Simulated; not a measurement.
Reactions of C9H18 (`CCCC1CCCCC1`).

Computed with an electronic-structure code on PBE0-D4/def2-TZVP structures; ΔE is electronic, products minus reactants. CCSD(T)/CBS adds triple-zeta CCSD(T) − MP2 to the extrapolated MP2 energy (def2 sets, frozen cores). This one scheme is used for every species. DFT in def2-TZVPP. Triplets are unrestricted, without spin–orbit coupling. def2 core potentials past Kr. For As, Sn, Te outer-core shells are correlated without core-valence functions, which leaves a few kJ/mol of doubt a bond. Scalar relativity is left out up to krypton. Each species was taken in one conformer, which may not be the lowest.

```tsv
reaction	CCSD(T)/CBS(def2) (kJ/mol)
`CCCC1CCCCC1` + CH₄ → `CCC1CCCCC1` + `CC`	?
`CCCC1CCCCC1` + `[BH2][AlH2]` → `CCC[BH][AlH2]` + `C1CCCCC1`	-14
`CCCC1CCCCC1` + `CB(O)F` → `CCOB(C)F` + `CC1CCCCC1`	34
`CCCC1CCCCC1` + `[OH][SnH3]` → `CC[O][SnH3]` + `CC1CCCCC1`	35
`CCCC1CCCCC1` + H₂O → `OC1CCCCC1` + `CCC`	33
`CCCC1CCCCC1` + H₂Te → `CCC[TeH]` + `C1CCCCC1`	?
`CCCC1CCCCC1` + `O[AsH2]` → `CO[AsH2]` + `CCC1CCCCC1`	39
`CCCC1CCCCC1` → `CCC1CCCCC1` + `[CH2]` (triplet)	430
`CCCC1CCCCC1` + H₂ → `CCC1CCCCC1` + CH₄	-74
`CCCC1CCCCC1` + H₂S → `SC1CCCCC1` + `CCC`	?
```

Problem. Fill in the missing values. (An estimate is asked.)

Solution. The program gave: `CCCC1CCCCC1` + CH₄ → `CCC1CCCCC1` + `CC`: +2.9 kJ/mol; `CCCC1CCCCC1` + H₂Te → `CCC[TeH]` + `C1CCCCC1`: +17.8 kJ/mol; `CCCC1CCCCC1` + H₂S → `SC1CCCCC1` + `CCC`: +4.1 kJ/mol.

Largest T1 diagnostic: 0.014, for `[OH][SnH3]`.

Wall times of runs on species here (2 to 27 atoms): PBE0-D4/def2-TZVPP single point (23 runs), 0.05 to 17 s each on 2 to 5 threads, plus one NVIDIA H100 GPU for 7 of the runs; PBE0-D4/def2-TZVP vibrational analysis (15 runs), 0.15 s to 3.1 min each on 2 to 4 threads. They ran on various AMD EPYC, Arm Neoverse and Intel Xeon processors (where recorded). Some hosts and some GPUs were shared, so the times are rough. The program was a development build.
